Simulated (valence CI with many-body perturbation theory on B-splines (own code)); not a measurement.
Hs43+: electric-dipole lines

Method: relativistic CI+MBPT: five valence electrons over a frozen Dirac-Fock core [Kr] 4d10 4f14, a basis of 11 s, 11 p, 10 d, 8 f, 5 g, 2 h functions for each j, with the one-electron correlation potential Σ1 (screened to all orders), the two-electron term Σ2, the three-electron term Σ3, Breit, model QED; selected single and double excitations, second order for the rest, scaled by the run's own slope (own B-spline code, finite nucleus).

No measured spectrum was set against this ion. As an estimate, large intervals hold to a few tenths of a per cent, small ones and those within an open d or f shell to about a per cent. The list stops below the first excitations out of the core. The start configuration was taken from a lighter ion of the sequence.

Lines 1 to 17 of 17 in falling wavelength, among levels below 2699300 cm⁻¹, chosen from the strongest by gf and those to the six lowest levels. Wavelengths and rates use the calculated energies. Electric multipoles are in the length gauge, E1 and E2 with the static RPA response of the core. Weak lines are less certain than strong ones. Lines between different terms over intervals too small for the method are left out, as are lines whose strength nearly cancels. The highest levels of a list are the least certain.

Levels are named by their leading jj configuration (3d3/2^4 stands for four electrons in 3d with j = 3/2), which in mixed levels can hold well under half, so a name can repeat and another be missing.

```
λ vac (nm)                       Upper                       Lower   A (s⁻¹)  log gf  Branch %
     229.2  (5s^2 5p1/2 5p3/2^2) J=3/2  (5s^2 5p1/2^2 5d5/2) J=5/2  2.13e+03   -5.17       0.0
     129.3  (5s^2 5p1/2 5p3/2^2) J=5/2  (5s^2 5p1/2^2 5d5/2) J=5/2  2.51e+04   -4.42       0.1
     26.41  (5s^2 5p1/2 5p3/2^2) J=3/2  (5s^2 5p1/2^2 5d3/2) J=3/2  2.66e+04   -5.95       0.0
     24.25  (5s^2 5p1/2 5p3/2^2) J=5/2  (5s^2 5p1/2^2 5d3/2) J=3/2  2.94e+06   -3.81       7.5
     21.80  (5s^2 5p1/2 5p3/2^2) J=1/2  (5s^2 5p1/2^2 5d3/2) J=3/2  1.33e+06   -4.72       2.2
     12.48  (5s 5p1/2^2 5p3/2^2) J=5/2  (5s^2 5p1/2 5p3/2^2) J=5/2  1.60e+10   -0.65       2.8
     11.98  (5s 5p1/2^2 5p3/2^2) J=5/2  (5s^2 5p1/2 5p3/2^2) J=3/2  2.16e+10   -0.55       3.7
     11.70  (5s 5p1/2^2 5p3/2^2) J=1/2  (5s^2 5p1/2 5p3/2^2) J=1/2  4.89e+10   -0.70       3.6
     11.60  (5s 5p1/2^2 5p3/2^2) J=3/2  (5s^2 5p1/2 5p3/2^2) J=1/2  4.94e+07   -3.40       0.0
     11.01  (5s 5p1/2^2 5p3/2^2) J=3/2  (5s^2 5p1/2 5p3/2^2) J=5/2  5.75e+10   -0.38       2.1
     10.70  (5s 5p1/2^2 5p3/2^2) J=1/2  (5s^2 5p1/2 5p3/2^2) J=3/2  2.43e+08   -3.08       0.0
     10.62  (5s 5p1/2^2 5p3/2^2) J=3/2  (5s^2 5p1/2 5p3/2^2) J=3/2  1.74e+10   -0.93       0.6
     7.929  (5s^2 5p1/2^2 5d3/2) J=3/2  (5s^2 5p1/2^2 5p3/2) J=3/2  4.93e+10   -0.73     100.0
     6.265  (5s^2 5p1/2^2 5d5/2) J=5/2  (5s^2 5p1/2^2 5p3/2) J=3/2  6.55e+11    0.36     100.0
     4.041  (5s 5p1/2^2 5p3/2^2) J=5/2  (5s^2 5p1/2^2 5p3/2) J=3/2  5.41e+11   -0.10      93.5
     3.884  (5s 5p1/2^2 5p3/2^2) J=1/2  (5s^2 5p1/2^2 5p3/2) J=3/2  1.30e+12   -0.23      96.4
     3.873  (5s 5p1/2^2 5p3/2^2) J=3/2  (5s^2 5p1/2^2 5p3/2) J=3/2  2.68e+12    0.38      97.3
```

Cost: the calculation behind this took 1.8 min of wall time on one thread of Arm Neoverse V2. The host was shared with other jobs.
